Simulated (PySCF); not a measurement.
Magnetic susceptibility: `O=S(=O)(Cl)c1cc(F)cs1`, C$_{4}$H$_{2}$ClFO$_{2}$S$_{2}$

Geometry (Å), atoms numbered from 1 in this order:
```xyz
12

O    -2.563   -0.258    1.599
S    -2.134   -0.213    0.242
O    -2.580   -1.193   -0.688
Cl   -2.674    1.601   -0.497
C    -0.386   -0.074    0.189
C     0.446   -0.394   -0.838
C     1.781   -0.096   -0.491
F     2.808   -0.319   -1.311
C     1.925    0.438    0.758
S     0.412    0.587    1.550
H     0.129   -0.821   -1.771
H     2.837    0.739    1.232
```

The calculation used GIAO B3LYP/pcSseg-1 magnetisability, rotational g tensor and spin-rotation constants, non-relativistic, gas phase in PySCF 2.14.0. Geometry: GFN2-xTB.

Q: What are the magnetisability and the molar susceptibility?

A: Isotropic -1567 × 10⁻³⁰ J/T², or -94.3 × 10⁻⁶ cm³/mol; principal values -2090, -1327, -1282 × 10⁻³⁰ J/T², anisotropy 786 × 10⁻³⁰ J/T² (root of half the summed squared differences of the principal values). The susceptibility is in cgs units.

Q: Split it along the inertial axes a, b, c into diamagnetic and paramagnetic parts about the centre of mass, with the quadrupole moment.

A: 
| axis | χ (10⁻⁶ cm³/mol) | diamagnetic (10⁻⁶ cm³/mol) | paramagnetic (10⁻⁶ cm³/mol) | summed x² of all electrons (Å²) | quadrupole Θ (D Å) |
| --- | --- | --- | --- | --- | --- |
| a | -81.8 | -799.7 | 717.9 | 404.5 | -2.66 |
| b | -79.1 | -2033.7 | 1954.7 | 113.6 | +3.63 |
| c | -122.1 | -2198.3 | 2076.2 | 74.9 | -0.97 |

Anisotropies 2χaa − χbb − χcc = +37.6 and 2χbb − χaa − χcc = +45.8 × 10⁻⁶ cm³/mol. Θ is traceless in Buckingham's convention.

Q: And the rotational g tensor?

A: 
| axis | rotational constant (GHz) | g | nuclear part | electronic part |
| --- | --- | --- | --- | --- |
| a | 1.6369 | -0.0432 | 0.5089 | -0.5521 |
| b | 0.5627 | -0.0165 | 0.5002 | -0.5167 |
| c | 0.5205 | -0.0041 | 0.5036 | -0.5077 |

Asymmetric top; isotopes 12C, 35Cl, 19F, 1H, 16O, 32S; no vibrational averaging.

Cost: the PySCF run behind this (12 atoms in its input) took 59 s on one thread of Arm Neoverse V1, with a peak memory of 0.96 GiB. The host was shared, so the time is rough.
